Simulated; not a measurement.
Values are calculated unless marked as measured or tabulated.
The tin ion Sn6+, 44 electrons, occupied as [Kr] 4d8.

Code: a radial shooting solver on a logarithmic mesh with Libxc functionals. Model: scalar-relativistic Kohn-Sham, PBE, spin-polarised, spherical densities, finite nucleus; open shells are filled with parallel spins first (spin-orbit coupling, left out, can overturn this in heavy ions); Fermi nuclear charge, rms radius 4.6519 fm.

Energy parts (Ry):
total: -12334.57314
kinetic: 12878.63137
electron-nucleus: -29547.85906
Hartree: 4658.67886
exchange-correlation: -324.02431

Orbitals (lengths in bohr, moments of r in powers of bohr):
orbital,occ.,eigenvalue (Ry),<r^2>,<1/r>,<r^4>,<r>
1s up,1,-2138.877,0.001143,53.08,3.406e-06,0.02906
1s down,1,-2138.877,0.001143,53.08,3.406e-06,0.02906
2s up,1,-328.4377,0.01857,12.11,0.0005924,0.1255
2s down,1,-328.3944,0.01857,12.11,0.0005923,0.1255
2p up,3,-295.5129,0.01466,11.65,0.0004261,0.1096
2p down,3,-295.4798,0.01466,11.65,0.0004260,0.1096
3s up,1,-68.55370,0.1316,4.304,0.02641,0.3392
3s down,1,-68.53291,0.1315,4.304,0.02637,0.3392
3p up,3,-57.79572,0.1322,4.098,0.02793,0.3375
3p down,3,-57.77179,0.1321,4.098,0.02789,0.3375
3d up,5,-41.24701,0.1172,3.868,0.02537,0.3143
3d down,5,-41.20917,0.1172,3.868,0.02531,0.3143
4s up,1,-16.09160,0.7372,1.716,0.7970,0.8083
4s down,1,-15.94319,0.7368,1.718,0.7974,0.8079
4p up,3,-12.78316,0.8528,1.571,1.098,0.8661
4p down,3,-12.63344,0.8535,1.572,1.102,0.8662
4d up,5,-7.89767,1.172,1.310,2.252,1.005
4d down,3,-7.75321,1.181,1.308,2.299,1.009
4f up,0,-3.30764,3.221,0.7682,19.26,1.636
4f down,0,-3.21473,3.404,0.7495,21.46,1.681
5s up,0,-5.46376,3.727,0.7225,19.38,1.830
5s down,0,-5.39779,3.771,0.7166,19.84,1.841
5p up,0,-4.54848,4.592,0.6471,29.55,2.029
5p down,0,-4.49404,4.651,0.6419,30.32,2.042
5d up,0,-3.23978,6.918,0.5311,67.89,2.483
5d down,0,-3.20037,7.030,0.5272,70.19,2.503

The highest occupied level is 4d down at -105.49 eV. The density falls to 0.001 e/bohr^3 at r = 2.52 bohr.

Time and hardware: the calculation behind this needed 0.19 s of wall time on one thread of Arm Neoverse V2. The host was shared, so the time is rough.
